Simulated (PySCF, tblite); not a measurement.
Isomers of C8H9F. All values are computed: GFN2-xTB (tblite) harmonic vibrations without scaling, gas phase. Against measured fundamentals such values can be off by several per cent, at times by over 20. One conformer each.

Electronic energies: PBE0/pcSseg-1 single points on the GFN2-xTB geometries (PySCF, gas phase).

```csv
SMILES,"electronic energy, lowest = 0 (kJ/mol)"
FCC1=CCC=CC=C1,12.1
C=CC(=C)C(=C)/C=C\F,131.1
C=CC1=C[C@@H](CF)C1=C,136.0
C=C1C(=C)C(CF)C1=C,130.2
C=CC1=CCC(F)=CC1,0.0
C=CC1=C[C@@H](F)CC1=C,28.4
C=C1C=C[C@@H](CF)C1=C,32.9
```

Task: How do GFN2-xTB zero-point energies change the relative energies?

Result: 
```
               SMILES  ZPE (kJ/mol)  of it from modes above 1550 cm⁻¹  electronic (kJ/mol)  with ZPE, lowest = 0 (kJ/mol)  lowest mode (cm⁻¹)  rings
     C=CC1=CCC(F)=CC1         376.3                             192.9                  0.0                            0.0                  50      1
       FCC1=CCC=CC=C1         378.2                             191.4                 12.1                           14.1                  52      1
C=CC1=C[C@@H](F)CC1=C         374.5                             194.7                 28.4                           26.7                  65      1
C=C1C=C[C@@H](CF)C1=C         374.8                             194.9                 32.9                           31.4                  45      1
   C=C1C(=C)C(CF)C1=C         370.5                             195.8                130.2                          124.5                  46      1
  C=CC(=C)C(=C)/C=C\F         366.7                             206.8                131.1                          121.6                 11i      0
C=CC1=C[C@@H](CF)C1=C         371.0                             194.8                136.0                          130.8                  39      1
```

The zero-point energies span 11.5 kJ/mol, from `C=CC(=C)C(=C)/C=C\F` to `FCC1=CCC=CC=C1`. Slightly imaginary modes are left out of the zero-point energy: `C=CC(=C)C(=C)/C=C\F` 11.4i cm⁻¹. The lowest isomer stays, but the order above it changes.

Task: And how do the electronic energies of GFN2-xTB itself compare?

Result: `C=CC1=CCC(F)=CC1` 0.0; `FCC1=CCC=CC=C1` 3.7; `C=CC1=C[C@@H](F)CC1=C` 22.1; `C=C1C=C[C@@H](CF)C1=C` 16.7; `C=C1C(=C)C(CF)C1=C` 98.8; `C=CC(=C)C(=C)/C=C\F` 147.3; `C=CC1=C[C@@H](CF)C1=C` 127.5 kJ/mol, lowest = 0. Against the energies above, taken from the same isomer `C=CC1=CCC(F)=CC1`, the largest difference is 31.4 kJ/mol.

Task: What do entropy and thermal enthalpy add at 298.15 K and 1 bar (rigid rotor, harmonic oscillator, one conformer each)?

Result: 
```
               SMILES  point group  symmetry number  S (J/(mol K))  H − H(0) (kJ/mol)  ZPE + H − H(0) − TS (kJ/mol)
     C=CC1=CCC(F)=CC1           Cs                1          380.4              25.03                         287.9
       FCC1=CCC=CC=C1           C1                1          374.9              24.31                         290.8
C=CC1=C[C@@H](F)CC1=C           C1                1          381.6              25.31                         286.1
C=C1C=C[C@@H](CF)C1=C           C1                1          382.5              25.13                         285.9
   C=C1C(=C)C(CF)C1=C           C1                1          396.9              26.92                         279.1
C=CC1=C[C@@H](CF)C1=C           C1                1          402.9              27.19                         278.1
```

Not tabulated: `C=CC(=C)C(=C)/C=C\F` (lowest mode only 11i cm⁻¹).

Wall time of the runs with 18 atoms in the input: PBE0/pcSseg-1 NMR shielding in PySCF (7 runs), 61 s to 2.2 min each. They ran on one thread of Arm Neoverse N1 or Intel Xeon at 2.5 GHz. The times give a sense of scale. The hosts were shared, so the times are rough.
